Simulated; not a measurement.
Start from `[Cl][In]([Br])[Br]` and change one atom or group to get `C[O][In]([Cl])[Br]`.

PBE0-D4/def2-TZVP geometries, multiplicity 1. Each molecule was computed in one conformer, which needn't be the lowest.

Elements past krypton have def2 core potentials. Scalar relativity is left out up to krypton. Spin–orbit coupling is left out; it splits and shifts lone-pair levels of the heavy atoms by tenths of an eV.

```
                                                                                  property  `[Cl][In]([Br])[Br]`
                                            zero-point energy (PBE0-D4/def2-TZVP) / kJ/mol                   6.8
                                                         LUMO energy (PBE/def2-TZVPP) / eV                 -3.77
                                        size of the dipole moment (ωB97M-V/def2-TZVPP) / D                  0.39
ideal-gas entropy at 298 K and 1 bar (rigid rotor, harmonic PBE0-D4/def2-TZVP) / J/(mol·K)                   373
                                                       HOMO–LUMO gap (PBE/def2-TZVPP) / eV                  3.77
                                                     HOMO–LUMO gap (B3LYP/def2-TZVPP) / eV                  5.32
```

(1) What does the change do to each property? (An estimate is asked.)

## Answers

(1) The calculation gave: 
```json
{"property": "zero-point energy (PBE0-D4/def2-TZVP) / kJ/mol", "`C[O][In]([Cl])[Br]`": "113.0", "shift": "106.2"}
{"property": "LUMO energy (PBE/def2-TZVPP) / eV", "`C[O][In]([Cl])[Br]`": "-3.42", "shift": "0.35"}
{"property": "size of the dipole moment (ωB97M-V/def2-TZVPP) / D", "`C[O][In]([Cl])[Br]`": "1.44", "shift": "1.05"}
{"property": "ideal-gas entropy at 298 K and 1 bar (rigid rotor, harmonic PBE0-D4/def2-TZVP) / J/(mol·K)", "`C[O][In]([Cl])[Br]`": "415", "shift": "42"}
{"property": "HOMO–LUMO gap (PBE/def2-TZVPP) / eV", "`C[O][In]([Cl])[Br]`": "3.26", "shift": "-0.51"}
{"property": "HOMO–LUMO gap (B3LYP/def2-TZVPP) / eV", "`C[O][In]([Cl])[Br]`": "5.08", "shift": "-0.24"}
```

With PBE0 the HOMO rises by 0.68 eV and the LUMO rises by 0.39 eV, so the gap narrows by about 0.29 eV. PBE moves the HOMO by 0.87 eV and ωB97M-V by 0.50 eV. The zero-point energy changes by 106.2 kJ/mol with +12 modes. Dipoles are sizes alone; their direction can turn. Modes under 60 cm⁻¹, often nearly free rotors, make the harmonic entropy too high.

B3LYP here is the variant with VWN-RPA as its local correlation; programs differ in this.

Wall-clock times of runs on species here (4 to 8 atoms): PBE0-D4/def2-TZVPP single point (2 runs), 1.1 to 8 s each on 2 to 4 threads; B97M-V/def2-TZVPP single point (2 runs), 2.2 to 16 s each on 2 to 4 threads; wB97M-V/def2-TZVPP single point (2 runs), 3.5 to 21 s each on 2 to 4 threads; PBE0-D4/def2-TZVP relaxation (2 runs), 9 to 32 s each on 2 to 4 threads, plus one NVIDIA H100 GPU for one of the runs; PBE0-D4/def2-TZVP vibrational analysis (2 runs), 21 s to 2.2 min each on 2 to 4 threads, plus one NVIDIA H100 GPU for one of the runs. They ran on AMD EPYC 7R13 or AMD EPYC 9R45. The hosts and some GPUs were shared, so the times are rough. The program was a development build.
